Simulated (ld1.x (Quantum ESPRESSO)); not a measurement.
## Before and after: TM potential for Ra (Z = 88)

radium, norm-conserving Troullier–Martins (Kleinman–Bylander form), made with ld1.x (Quantum ESPRESSO) 7.5 (LDA (PZ), scalar-relativistic). Core [Rn], reference 6d0 7s2 7p0. Waves: 7s (bound): rc 3.25 bohr; 7p (bound, empty): rc 4.05 bohr; 6d (bound, empty): rc 4.20 bohr. Local part: all-electron potential smoothed inside 3.55 bohr (lloc = -1). Core correction: none.

All-electron outer shells of the reference configuration (LDA (PZ), scalar-relativistic, ld1.x):

```
shell  level (eV)  outermost node (bohr)  outermost maximum (bohr)
   6s      -35.18                   0.86                      1.51
   6p      -16.70                   0.98                      1.84
   7s       -3.42                   1.99                      4.00
   6d       -1.44                   1.22                      3.03
   7p       -1.06                   2.56                      5.74
```

Change: functional PBE.

Cutoffs: the cutoffs (Ry, on a coarse ladder) from which the occupation-weighted sum of valence levels, in a spherical-Bessel basis at the reference potential, stays within 10 and 1 mRy of its value at 400 Ry; they do not see the model core or the augmentation charge, which bear on the density cutoff. Errors are all-electron minus pseudo energies relative to the spin-unpolarised reference configuration.

**Question.** Predict the effect on cutoff, ghosts and configuration errors.

**Answer.** Both files are so soft that the ladder of cutoffs tells neither apart; both files keep a bound ghost (s); the number of tests that count goes from 9 to 6; of the 6 tests that both files solve, the error grows in 4 and shrinks in 2 by more than 15 % and 0.3 meV (median size 36.2 → 82.4 meV).

| quantity | base | changed |
| --- | --- | --- |
| cutoff, loose | 6 Ry | 6 Ry |
| cutoff, tight | 12 Ry | 12 Ry |
| bound ghosts | s | s |
| tests counted (converged, no solver errors) | 9 of 9 | 6 of 7 |
| error for 6d0 7s1 7p0, meV [ΔE 5.65 → 5.45 eV] | +32 | +5.4 |
| error for 6d0 7s1.5 7p0, meV [ΔE 2.26 → 2.17 eV] | +3.7 | -1.8 |
| error for 6d0 7s1 7p1, meV [ΔE 2.44 → 2.34 eV] | +41 | +281 |
| error for 6d1 7s1 7p0, meV [ΔE 2.01 → 1.98 eV] | +58 | +121 |
| error for 6d0.5 7s1.5 7p0, meV [ΔE 1.00 → 0.99 eV] | +17 | +43 |
| error for 6d0 7s0 7p1, meV [ΔE 8.83 → 8.50 eV] | +943 | +1854 |
| s: phases at 4.56 bohr within 0.05 rad from the reference energy up to (Ry; the scan ends near 5) | 1.6 | 1.4 |
| p: phases at 4.56 bohr within 0.05 rad from the reference energy up to (Ry; the scan ends near 5) | -0.0 | -0.0 |
| d: phases at 4.56 bohr within 0.05 rad from the reference energy up to (Ry; the scan ends near 5) | 1.0 | 0.9 |

Base: These tests converged, but a pseudo level misses the all-electron one widely, so the file describes the atom poorly there or has found another state: 6d0 7s0 7p1: empty 6d by 2.2 eV (a node warning on the way). Changed file: Tests not counted: 6d0 7s0 7p2 (solver errors, printed error -9.6 eV). These tests converged, but a pseudo level misses the all-electron one widely, so the file describes the atom poorly there or has found another state: 6d0 7s0 7p1: 7p by 1.5 eV. A true bound ghost makes a file unfit for plane-wave use even where its test errors are small: the radial tests pick states by their node count and pass the ghost by. Where a test does run into it, the solver fails or the error is huge.

Of two timed runs behind this, the shorter needed 2.3 s of wall time and the longer 2.4 s, on one thread (processor not recorded).
